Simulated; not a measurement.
A short molecular-dynamics run on tetramethylammonium bromide, `C[N+](C)(C)C.[Br-]`.

```yaml
crystal:
  periodic: [false, false, false]
  atoms:
    - {symbol: C, position_ang: [-1.502143, -0.430597, -0.693044]}
    - {symbol: N, position_ang: [-0.192749, -0.055254, -0.088918]}
    - {symbol: C, position_ang: [0.925635, -0.799946, -0.770925]}
    - {symbol: C, position_ang: [-0.180851, -0.398550, 1.378222]}
    - {symbol: C, position_ang: [0.044578, 1.424791, -0.243123]}
    - {symbol: H, position_ang: [-1.661347, -1.509472, -0.566670]}
    - {symbol: H, position_ang: [-2.303994, 0.124747, -0.189146]}
    - {symbol: H, position_ang: [-1.491219, -0.179385, -1.761714]}
    - {symbol: H, position_ang: [0.918704, -0.532855, -1.835857]}
    - {symbol: H, position_ang: [1.869132, -0.483548, -0.279803]}
    - {symbol: H, position_ang: [0.749080, -1.876539, -0.647072]}
    - {symbol: H, position_ang: [-0.993528, 0.153593, 1.868285]}
    - {symbol: H, position_ang: [-0.339268, -1.480200, 1.480711]}
    - {symbol: H, position_ang: [0.811661, -0.095397, 1.771381]}
    - {symbol: H, position_ang: [-0.766356, 1.959250, 0.268990]}
    - {symbol: H, position_ang: [0.041878, 1.664836, -1.314518]}
    - {symbol: H, position_ang: [1.029367, 1.642420, 0.219978]}
    - {symbol: Br, position_ang: [3.041410, 0.872106, 1.403244]}
basis:
  gaussian: {orbitals: "6-31G*"}
magnetization: {spin_polarized: true, initial_magnetization: 0}
hamiltonian: {xc: {name: r2SCAN}}
md: {timestep: 1 fs, n_steps: 20, ensemble: nve, temperature: 1000, initial_velocities: maxwell_boltzmann, seed: 156}
scf: {omitted_lower_state_checks: [starts]}
```

```sh
$ dft run in.yaml --threads 4 --pin off --events-out ev --progress --plain --max-ram 8704MiB
```

```csv
step,time (fs),potential energy (eV),kinetic (eV),T (K),conserved (eV)
0,0.0,-75867.2677,2.0682,1000,-75865.1995
1,1.0,-75867.0330,1.8469,893,-75865.1860
2,2.0,-75866.5343,1.3795,667,-75865.1548
3,3.0,-75866.2233,1.0762,520,-75865.1471
4,4.0,-75866.2222,1.0568,511,-75865.1654
5,5.0,-75866.2774,1.1011,532,-75865.1763
6,6.0,-75866.2035,1.0280,497,-75865.1755
7,7.0,-75866.0092,0.8437,408,-75865.1655
8,8.0,-75865.8727,0.7248,350,-75865.1479
9,9.0,-75866.0501,0.8977,434,-75865.1524
10,10.0,-75866.4587,1.2744,616,-75865.1843
11,11.0,-75866.6485,1.4535,703,-75865.1950
12,12.0,-75866.4428,1.2653,612,-75865.1774
13,13.0,-75866.0915,0.9367,453,-75865.1548
14,14.0,-75865.9288,0.7774,376,-75865.1514
15,15.0,-75866.0023,0.8339,403,-75865.1684
16,16.0,-75866.0727,0.8961,433,-75865.1766
17,17.0,-75866.0111,0.8438,408,-75865.1673
18,18.0,-75865.9446,0.7871,381,-75865.1575
19,19.0,-75866.0165,0.8534,413,-75865.1631
20,20.0,-75866.1727,1.0037,485,-75865.1690
```

Velocities are drawn at the set temperature; a run this short doesn't reach equilibrium.

The 6-31G sets use Cartesian d functions.

Frames (Å, forces in eV/Å):

```xyz
18
time=0.0 fs
C    -1.502   -0.431   -0.693   -0.196   -0.055   -0.090
N    -0.193   -0.055   -0.089   -0.014   -0.005   -0.008
C     0.926   -0.800   -0.771    0.126   -0.071   -0.063
C    -0.181   -0.399    1.378    0.016   -0.034    0.154
C     0.045    1.425   -0.243    0.036    0.152   -0.008
H    -1.661   -1.509   -0.567    0.056    0.146   -0.001
H    -2.304    0.125   -0.189    0.136   -0.061   -0.046
H    -1.491   -0.179   -1.762    0.033   -0.021    0.151
H     0.919   -0.533   -1.836   -0.019   -0.019    0.152
H     1.869   -0.484   -0.280   -0.179   -0.049   -0.080
H     0.749   -1.877   -0.647    0.004    0.155    0.000
H    -0.994    0.154    1.868    0.108   -0.062   -0.091
H    -0.339   -1.480    1.481    0.022    0.148   -0.042
H     0.812   -0.095    1.771   -0.178   -0.050   -0.083
H    -0.766    1.959    0.269    0.103   -0.098   -0.062
H     0.042    1.665   -1.315    0.001   -0.060    0.143
H     1.029    1.642    0.220   -0.179   -0.052   -0.082
Br    3.041    0.872    1.403    0.124    0.035    0.056
18
time=1.0 fs
C    -1.494   -0.424   -0.679   -0.591   -1.048   -0.304
N    -0.191   -0.052   -0.100    0.082    0.229    0.686
C     0.922   -0.793   -0.757    0.336   -0.202    0.384
C    -0.180   -0.395    1.374   -0.382   -2.585   -1.157
C     0.049    1.412   -0.249    0.948    1.198    1.021
H    -1.648   -1.524   -0.525    0.096    0.849   -0.229
H    -2.315    0.123   -0.216    0.073    0.119    0.415
H    -1.525   -0.169   -1.738    0.247   -0.153   -0.193
H     0.951   -0.555   -1.792   -0.173    0.441   -1.159
H     1.868   -0.480   -0.294   -0.022    0.013    0.289
H     0.751   -1.855   -0.661   -0.097   -0.436    0.251
H    -0.986    0.087    1.858   -1.018    0.731    0.512
H    -0.310   -1.527    1.446    0.179    1.386   -0.021
H     0.768   -0.096    1.739    1.320    0.407    0.637
H    -0.749    1.966    0.260   -0.119   -0.210   -0.059
H     0.045    1.666   -1.301    0.072    0.004   -0.397
H     1.049    1.709    0.259   -1.091   -0.821   -0.741
Br    3.039    0.871    1.402    0.139    0.077    0.065
18
time=3.0 fs
C    -1.481   -0.413   -0.651   -1.451   -1.847   -0.901
N    -0.188   -0.045   -0.120    0.160    0.562    1.930
C     0.915   -0.779   -0.729    0.722   -0.576   -0.058
C    -0.181   -0.396    1.360   -0.788   -4.472   -2.269
C     0.061    1.391   -0.258    1.446    2.944    1.855
H    -1.619   -1.525   -0.451    0.016    1.266   -0.542
H    -2.334    0.124   -0.254    0.146    0.309    1.073
H    -1.583   -0.155   -1.700    0.600   -0.417   -0.595
H     1.008   -0.584   -1.748   -0.359    0.863   -2.165
H     1.868   -0.472   -0.312    0.232    0.113    0.892
H     0.751   -1.830   -0.679   -0.207   -1.044    0.582
H    -1.009   -0.020    1.856   -1.741    1.162    0.839
H    -0.245   -1.575    1.377    0.187    2.237    0.180
H     0.732   -0.082    1.699    2.722    0.947    1.398
H    -0.719    1.972    0.241   -0.493   -0.353   -0.023
H     0.055    1.669   -1.290    0.191    0.048   -0.914
H     1.052    1.811    0.311   -1.549   -1.874   -1.379
Br    3.035    0.870    1.401    0.167    0.133    0.098
18
time=5.0 fs
C    -1.471   -0.408   -0.625   -2.327   -0.817   -1.774
N    -0.185   -0.036   -0.135    0.161    0.727    2.748
C     0.911   -0.768   -0.702    1.571   -1.401   -2.798
C    -0.183   -0.411    1.341    0.251   -1.643    0.197
C     0.078    1.378   -0.261    0.668    3.937    0.819
H    -1.589   -1.481   -0.397   -0.230    0.269   -0.510
H    -2.347    0.135   -0.252    0.577    0.184    1.155
H    -1.618   -0.156   -1.682    0.773   -0.626   -0.383
H     1.052   -0.583   -1.777   -0.650    0.497   -0.051
H     1.875   -0.461   -0.297    0.012    0.060    0.975
H     0.744   -1.841   -0.676   -0.090   -0.251    0.599
H    -1.090   -0.087    1.882    0.419    0.338   -0.468
H    -0.173   -1.542    1.316    0.010    1.115    0.369
H     0.787   -0.036    1.707   -0.090    0.049    0.437
H    -0.708    1.965    0.221   -0.679   -0.374   -0.044
H     0.072    1.673   -1.311    0.248   -0.161   -0.195
H     0.998    1.844    0.312   -0.829   -2.021   -1.224
Br    3.031    0.869    1.399    0.205    0.120    0.147
18
time=6.0 fs
C    -1.469   -0.407   -0.615   -2.544    0.151   -2.188
N    -0.183   -0.031   -0.140    0.152    0.710    2.948
C     0.910   -0.763   -0.691    2.010   -1.805   -3.740
C    -0.184   -0.420    1.331    0.626    0.453    1.325
C     0.087    1.377   -0.261   -0.384    3.837   -0.166
H    -1.577   -1.451   -0.378   -0.377   -0.615   -0.351
H    -2.346    0.144   -0.235    0.768    0.078    1.016
H    -1.625   -0.165   -1.680    0.762   -0.657   -0.175
H     1.065   -0.573   -1.798   -0.734    0.278    0.905
H     1.880   -0.454   -0.275   -0.238   -0.025    0.819
H     0.739   -1.852   -0.666    0.005    0.295    0.525
H    -1.131   -0.113    1.892    1.296    0.054   -0.971
H    -0.137   -1.505    1.290   -0.039   -0.252    0.414
H     0.820   -0.010    1.720   -1.215   -0.383   -0.021
H    -0.711    1.957    0.210   -0.657   -0.337   -0.088
H     0.083    1.673   -1.326    0.250   -0.263    0.276
H     0.957    1.831    0.294    0.114   -1.615   -0.697
Br    3.029    0.868    1.398    0.206    0.097    0.170
18
time=8.0 fs
C    -1.472   -0.404   -0.599   -2.302    1.260   -2.432
N    -0.179   -0.019   -0.144    0.107    0.300    2.894
C     0.915   -0.759   -0.679    2.344   -1.943   -3.974
C    -0.185   -0.437    1.315    0.860    3.627    2.356
C     0.104    1.383   -0.264   -3.967    2.182   -2.533
H    -1.565   -1.418   -0.347   -0.529   -1.653   -0.061
H    -2.321    0.164   -0.172    0.785   -0.052    0.549
H    -1.618   -0.202   -1.678    0.525   -0.493    0.088
H     1.071   -0.549   -1.809   -0.620   -0.029    1.593
H     1.880   -0.441   -0.210   -0.607   -0.205    0.323
H     0.730   -1.863   -0.631    0.146    0.834    0.284
H    -1.169   -0.165    1.881    1.837   -0.123   -1.194
H    -0.065   -1.454    1.249    0.074   -2.755    0.399
H     0.847    0.029    1.742   -2.043   -0.776   -0.437
H    -0.737    1.930    0.186   -0.310   -0.143   -0.172
H     0.114    1.665   -1.346    0.215   -0.270    0.696
H     0.893    1.767    0.248    3.293    0.169    1.428
Br    3.025    0.867    1.396    0.192    0.071    0.195
18
time=10.0 fs
C    -1.481   -0.397   -0.591   -1.397   -0.184   -1.529
N    -0.175   -0.007   -0.139   -0.019   -0.690    2.283
C     0.926   -0.761   -0.679    1.768   -1.142   -2.304
C    -0.183   -0.444    1.306    1.817    1.497    1.610
C     0.108    1.396   -0.273   -3.367    1.671   -1.468
H    -1.572   -1.442   -0.320   -0.392   -0.365   -0.233
H    -2.268    0.182   -0.089    0.282   -0.013    0.019
H    -1.591   -0.257   -1.674    0.097   -0.087   -0.005
H     1.053   -0.525   -1.764   -0.165   -0.072    0.606
H     1.858   -0.437   -0.133   -0.509   -0.297   -0.194
H     0.726   -1.845   -0.586    0.157    0.400   -0.011
H    -1.142   -0.221    1.826    0.715    0.130   -0.413
H     0.008   -1.495    1.225   -0.253   -0.774    0.564
H     0.798    0.039    1.750   -1.669   -0.670   -0.291
H    -0.773    1.899    0.155    0.188    0.247   -0.123
H     0.153    1.648   -1.341    0.140   -0.028    0.131
H     0.943    1.704    0.249    2.371    0.283    1.147
Br    3.022    0.866    1.395    0.236    0.091    0.211
18
time=11.0 fs
C    -1.488   -0.393   -0.589   -0.843   -1.113   -0.899
N    -0.173   -0.002   -0.135   -0.077   -1.237    1.832
C     0.934   -0.764   -0.682    1.239   -0.611   -0.856
C    -0.179   -0.445    1.303    2.464   -0.358    0.606
C     0.106    1.404   -0.280   -1.293    1.704    0.238
H    -1.582   -1.463   -0.310   -0.291    0.465   -0.356
H    -2.236    0.190   -0.046   -0.052    0.025   -0.242
H    -1.575   -0.287   -1.672   -0.125    0.144   -0.116
H     1.041   -0.514   -1.729    0.142    0.055   -0.503
H     1.839   -0.439   -0.096   -0.290   -0.296   -0.416
H     0.726   -1.828   -0.563    0.108   -0.078   -0.150
H    -1.114   -0.248    1.790   -0.507    0.358    0.310
H     0.043   -1.534    1.220   -0.548    0.654    0.653
H     0.748    0.034    1.748   -0.921   -0.337    0.061
H    -0.790    1.885    0.138    0.329    0.488   -0.050
H     0.175    1.638   -1.335    0.101    0.121   -0.375
H     1.009    1.678    0.270    0.300   -0.098    0.046
Br    3.020    0.865    1.394    0.265    0.113    0.217
18
time=13.0 fs
C    -1.503   -0.389   -0.587    0.112   -1.945    0.078
N    -0.168    0.007   -0.122   -0.113   -1.944    0.780
C     0.953   -0.770   -0.689    0.117    0.190    1.487
C    -0.167   -0.449    1.299    1.424   -3.046   -1.417
C     0.100    1.425   -0.292    1.325    0.896    1.954
H    -1.609   -1.486   -0.299   -0.139    1.241   -0.383
H    -2.177    0.208    0.031   -0.583    0.011   -0.768
H    -1.548   -0.341   -1.671   -0.453    0.546   -0.184
H     1.023   -0.489   -1.684    0.602    0.306   -2.254
H     1.796   -0.450   -0.036    0.348   -0.196   -0.702
H     0.729   -1.802   -0.522   -0.011   -0.890   -0.404
H    -1.084   -0.291    1.734   -2.239    0.519    1.251
H     0.094   -1.583    1.230   -0.826    1.961    0.629
H     0.634    0.020    1.754    1.821    1.117    1.452
H    -0.813    1.875    0.103    0.368    0.881    0.093
H     0.220    1.623   -1.337    0.000    0.250   -0.812
H     1.135    1.623    0.305   -1.999   -0.061   -1.004
Br    3.016    0.864    1.393    0.246    0.165    0.204
18
time=15.0 fs
C    -1.517   -0.391   -0.584    0.724   -1.243    0.296
N    -0.164    0.010   -0.107   -0.126   -2.019   -0.319
C     0.972   -0.776   -0.692   -0.805    0.581    0.402
C    -0.151   -0.462    1.291   -1.103   -1.819    0.077
C     0.097    1.449   -0.299    2.199   -0.121    1.354
H    -1.641   -1.465   -0.302   -0.089    0.670   -0.097
H    -2.138    0.226    0.079   -0.818   -0.088   -1.183
H    -1.538   -0.374   -1.677   -0.565    0.795    0.045
H     1.027   -0.455   -1.716    0.627   -0.265   -0.688
H     1.767   -0.469   -0.002    0.991   -0.007   -0.697
H     0.732   -1.807   -0.497    0.036   -0.668   -0.699
H    -1.130   -0.315    1.721   -0.339    0.073    0.419
H     0.114   -1.563    1.263   -0.563    1.250    0.356
H     0.582    0.046    1.811    1.864    1.171    1.343
H    -0.823    1.898    0.071    0.370    0.945    0.159
H     0.266    1.617   -1.367   -0.252    0.118    0.029
H     1.189    1.566    0.305   -2.370    0.438   -0.990
Br    3.013    0.863    1.391    0.219    0.187    0.193
18
time=16.0 fs
C    -1.524   -0.394   -0.583    0.957   -0.435    0.124
N    -0.163    0.009   -0.100   -0.160   -1.908   -0.813
C     0.981   -0.778   -0.693   -1.127    0.533   -0.514
C    -0.144   -0.471    1.286   -1.391    0.525    1.933
C     0.098    1.460   -0.301    2.220   -0.565    0.814
H    -1.659   -1.443   -0.306   -0.112   -0.042    0.132
H    -2.131    0.234    0.086   -0.852   -0.109   -1.261
H    -1.542   -0.379   -1.680   -0.545    0.843    0.184
H     1.038   -0.440   -1.747    0.543   -0.633    0.454
H     1.765   -0.479    0.005    1.159    0.071   -0.647
H     0.733   -1.820   -0.493    0.118   -0.242   -0.826
H    -1.164   -0.324    1.723    0.778   -0.117   -0.050
H     0.116   -1.531    1.286   -0.208    0.086    0.183
H     0.586    0.078    1.861    0.555    0.216    0.228
H    -0.822    1.922    0.057    0.450    0.828    0.162
H     0.285    1.616   -1.384   -0.391    0.046    0.526
H     1.182    1.542    0.290   -2.226    0.723   -0.833
Br    3.011    0.863    1.391    0.232    0.180    0.205
18
time=18.0 fs
C    -1.535   -0.400   -0.580    1.291    1.073   -0.354
N    -0.159    0.005   -0.087   -0.244   -1.587   -1.499
C     0.995   -0.781   -0.697   -1.186    0.205   -1.262
C    -0.133   -0.486    1.283   -1.807    4.647    4.252
C     0.106    1.483   -0.302    0.929   -1.297   -0.260
H    -1.698   -1.408   -0.308   -0.176   -1.346    0.482
H    -2.140    0.247    0.066   -0.805   -0.034   -1.069
H    -1.563   -0.366   -1.679   -0.387    0.749    0.299
H     1.075   -0.430   -1.789    0.288   -0.918    1.586
H     1.794   -0.497    0.001    0.919    0.107   -0.651
H     0.741   -1.849   -0.511    0.234    0.520   -0.871
H    -1.202   -0.348    1.723    1.739   -0.227   -0.439
H     0.116   -1.481    1.335    0.620   -2.471   -0.017
H     0.600    0.139    1.958   -0.983   -1.170   -1.500
H    -0.807    1.994    0.035    0.687    0.380    0.151
H     0.313    1.615   -1.400   -0.526   -0.015    0.914
H     1.109    1.519    0.239   -0.877    1.235   -0.014
Br    3.008    0.862    1.390    0.282    0.147    0.252
18
time=20.0 fs
C    -1.541   -0.402   -0.578    1.117    0.675   -0.275
N    -0.157   -0.005   -0.079   -0.213   -1.087   -1.700
C     1.006   -0.784   -0.704   -0.586    0.013   -0.613
C    -0.128   -0.487    1.294   -0.965    3.118    4.358
C     0.116    1.501   -0.304   -2.663   -1.793   -1.622
H    -1.743   -1.418   -0.293    0.033   -0.691    0.199
H    -2.179    0.259    0.005   -0.578    0.087   -0.540
H    -1.599   -0.325   -1.668   -0.106    0.419    0.115
H     1.123   -0.453   -1.775    0.022   -0.532    1.003
H     1.857   -0.511   -0.029    0.092    0.026   -0.687
H     0.757   -1.860   -0.561    0.166    0.621   -0.591
H    -1.177   -0.380    1.707    1.036   -0.061   -0.182
H     0.138   -1.512    1.383    0.400   -0.926   -0.265
H     0.580    0.158    2.001   -1.003   -1.325   -1.839
H    -0.767    2.080    0.018    0.635   -0.121    0.166
H     0.321    1.614   -1.383   -0.390    0.019    0.291
H     1.009    1.542    0.191    2.691    1.429    1.918
Br    3.004    0.861    1.389    0.311    0.131    0.265
```

It took 2.8 min on 4 threads of Arm Neoverse V2 on a shared host.
